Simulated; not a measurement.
Fm+, 99 electrons, occupied as [Rn] 5f12 7s1.

Calculated with a radial shooting solver on a logarithmic mesh with Libxc functionals: scalar-relativistic Kohn-Sham, PBE, spin-polarised, spherical densities, point nucleus; open shells are filled with parallel spins first (spin-orbit coupling, left out, can overturn this in heavy ions).

Energy parts (eV):
| part | energy |
|---|---|
| total | -945144.88 |
| kinetic | 1161648.88 |
| electron-nucleus | -2438557.05 |
| Hartree | 346751.80 |
| exchange-correlation | -14988.51 |

Orbitals (lengths in bohr, moments of r in powers of bohr; r(max) is where P^2 peaks; r(90%) holds 90 % of the orbital's charge):
orbital  occ.  eigenvalue (eV)    r(max)  r(90%)      <r^2>
1s up       1        -143000.7  0.006887  0.0224  0.0002038
1s down     1        -143000.7  0.006887  0.0224  0.0002038
2s up       1        -27635.50   0.04214  0.0788   0.003013
2s down     1        -27635.49   0.04214  0.0788   0.003013
2p up       3        -22150.37   0.03708  0.0789   0.002845
2p down     3        -22150.36   0.03708  0.0789   0.002845
3s up       1        -7161.451    0.1201   0.191    0.01936
3s down     1        -7161.171    0.1201   0.191    0.01936
3p up       3        -5669.728    0.1253   0.204    0.02161
3p down     3        -5669.428    0.1253   0.204    0.02161
3d up       5        -4552.770    0.1029   0.193    0.01815
3d down     5        -4552.532    0.1029   0.193    0.01815
4s up       1        -1913.846    0.2665   0.399    0.08781
4s down     1        -1913.664    0.2665   0.399    0.08781
4p up       3        -1429.104    0.2895   0.439     0.1054
4p down     3        -1428.954    0.2895   0.439     0.1054
4d up       5        -1003.540    0.2919   0.464     0.1139
4d down     5        -1003.370    0.2919   0.464     0.1139
4f up       7        -573.1876    0.2496   0.467     0.1078
4f down     7        -572.9179    0.2497   0.467     0.1078
5s up       1        -444.3802    0.5424   0.797     0.3583
5s down     1        -443.5549    0.5422   0.797     0.3579
5p up       3        -289.3497    0.6085   0.914     0.4648
5p down     3        -288.2964    0.6082   0.913     0.4641
5d up       5        -143.8329    0.6783    1.08     0.6279
5d down     5        -142.6143    0.6778    1.08     0.6273
6s up       1         -67.4122     1.138    1.78      1.747
6s down     1         -66.3246     1.139    1.78      1.754
6p up       3         -32.1253     1.395    2.34      2.911
6p down     3         -31.2517     1.398    2.34      2.918
5f up       7         -12.3232    0.8250    1.80      1.549
5f down     5         -11.1237    0.8246    1.82      1.571
7s up       1          -9.9373     3.008    5.04      13.51
7s down     0          -9.0009     3.013    4.99      13.33

The highest occupied level is 7s up at -9.937 eV. The density falls to 0.001 e/bohr^3 at r = 4.33 bohr.

Time and hardware: the calculation behind this took 0.52 s on one thread (processor not recorded).
